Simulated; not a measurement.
An input meant for n-GeGeSiH8 (SiGe₂H₈) (charge 0, singlet; atoms displaced at random, 0.08 Å in each coordinate).

```yaml
crystal:
  periodic: [false, false, false]
  atoms:
    - {symbol: Ge, position_ang: [2.017484, -0.757714, 0.278749]}
    - {symbol: Ge, position_ang: [0.158305, 0.416587, -0.803637]}
    - {symbol: Si, position_ang: [-1.929168, 0.421398, 0.438733]}
    - {symbol: H, position_ang: [1.468699, -2.108490, 0.541199]}
    - {symbol: H, position_ang: [2.002237, 0.061489, 1.578014]}
    - {symbol: H, position_ang: [3.196516, -0.650294, -0.386223]}
    - {symbol: H, position_ang: [0.452589, 1.995793, -1.286870]}
    - {symbol: H, position_ang: [-0.334846, -0.335962, -2.174106]}
    - {symbol: H, position_ang: [-3.096587, 1.211952, -0.300180]}
    - {symbol: H, position_ang: [-1.643941, 1.217342, 1.629943]}
    - {symbol: H, position_ang: [-2.375553, -0.942778, 0.904467]}
basis:
  gaussian: {orbitals: def2-mTZVPP}
hamiltonian: {xc: {name: HF}}
correlation: {method: mp2, frozen_orbitals: {Ge: 9}}
scf: {omitted_lower_state_checks: [starts]}
output: {forces: true}
```

```sh
$ dft run in.yaml --threads 2 --pin off --events-out ev --progress --plain --max-ram 4352MiB
```

It prints (some lines left out):

```
Functional definition: HF
Error: "frozen_orbitals" has no count for Si
```

Q: Something in this input is off. What?

A: Frozen orbitals are typed for one element alone, and the program wants a count for each (the count typed has to fit that element's core, too). The input was rejected before any iteration.

Time and hardware: the calculation behind this (11 atoms in its input) lasted 0.05 s of wall time on 2 threads of Arm Neoverse V1. The host was shared, and the program was a development build.
